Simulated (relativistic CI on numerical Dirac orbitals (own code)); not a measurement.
# What each ingredient does to the levels of Rn LXXXI

Base calculation: Dirac-Coulomb-Breit CI, orbitals from a KLI potential per configuration, QED by a radiative potential, unscaled Slater integrals.

Configurations in the expansion (outside the closed core 1s2): 2s²2p², 2s2p³, 2p⁴, 2s²2p3s, 2p³3s, 2s²2p3p, 2p³3p, 2p³3d, 2s²2p3d, 2s2p²3s, 2s2p²3p, 2s2p²3d, 2s²2p4s, 2s²2p4p, 2s²2p4d, 2s²2p4f, 2s²3s², 2s²3s3p, 2s²3s3d, 2s²2p5s, 2s2p²4s, 2s²3p², 2s²2p5p, 2s²2p5d, 2s²2p5f, 2s²2p5g, 2s2p²4p, 2s²3p3d, 2s2p²4d, 2s2p²4f, 2s2p3s², 2s²3d², 2s2p3s3p, 2s2p3s3d, 2s2p3p², 2s2p3p3d. Levels of other configurations are missing.

The lowest level and the first level of each name with at least 55 % of one term (blank where a level has no safe partner in the second run):

```tsv
Level	Base (eV)	Shift (eV)
2s²2p² ³P0	0.0	0.0
2s²2p² ³P1	2871.9	+0.1
2s²2p² ¹D2	2889.7	+0.1
2s²2p² ³P2	5800.2	+0.3
2s²2p² ¹S0	5879.2	+0.3
2s2p³ ³D°3	6150.7	+0.5
2s2p³ ³P°0	6236.1	+0.4
2s2p³ ¹D°2	6270.8	+0.5
2s2p³ ³P°1	6276.7	+0.4
2p⁴ ³P2	6686.2	+1.0
2p⁴ ¹S0	6767.9	+1.0
2p⁴ ³P1	9583.1	+0.8
2p⁴ ¹D2	9601.1	+0.8
2p⁴ ³P0	12550.5	+0.7
```

At this charge energies of transitions that change n are usually good to better than 1 %, and those within a shell (Δn = 0) to a few per cent.

Task: One thing was changed in a second run, which moved the levels as shown. Which?
A. QED terms removed
B. configuration mixing switched off
C. Breit term removed
D. one mean potential for all configurations

Result: D. One mean potential for all configurations. One potential for all configurations removes the relaxation of the orbitals, which moves whole configurations and changes the integrals a little.

LS names give the leading component of a level, which can be under half, so a name can repeat, a term be missing and a line seem to break the LS rules.

Run times: of two timed runs behind this, the shorter took 3.9 s of wall time and the longer 4.3 s, on one thread (processor not recorded).
